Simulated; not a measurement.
Values are calculated unless marked as measured or tabulated.
Ag II, 46 electrons, occupied as [Kr] 4d10 (the NIST ground configuration). Level of theory: Dirac Kohn-Sham, exchange-only LDA, spin-unpolarised, spherical densities, point nucleus (a radial shooting solver on a logarithmic mesh with Libxc functionals).

Spin-orbit splittings of the eigenvalues, e(l+1/2) - e(l-1/2), with zeta = 2 splitting/(2l+1) and mean radii in bohr:

| shell | occ. | splitting (eV) | zeta (eV) | <r> j=l-1/2 | <r> j=l+1/2 |
|---|---|---|---|---|---|
| 2p | 6 | 175.0 | 116.7 | 0.1142 | 0.1192 |
| 3p | 6 | 30.89 | 20.59 | 0.3605 | 0.3715 |
| 3d | 10 | 6.225 | 2.490 | 0.3441 | 0.3476 |
| 4p | 6 | 5.147 | 3.431 | 0.9795 | 1.012 |
| 4d | 10 | 0.5667 | 0.2267 | 1.386 | 1.409 |

The run behind this took 0.11 s of wall time on one thread (processor not recorded).
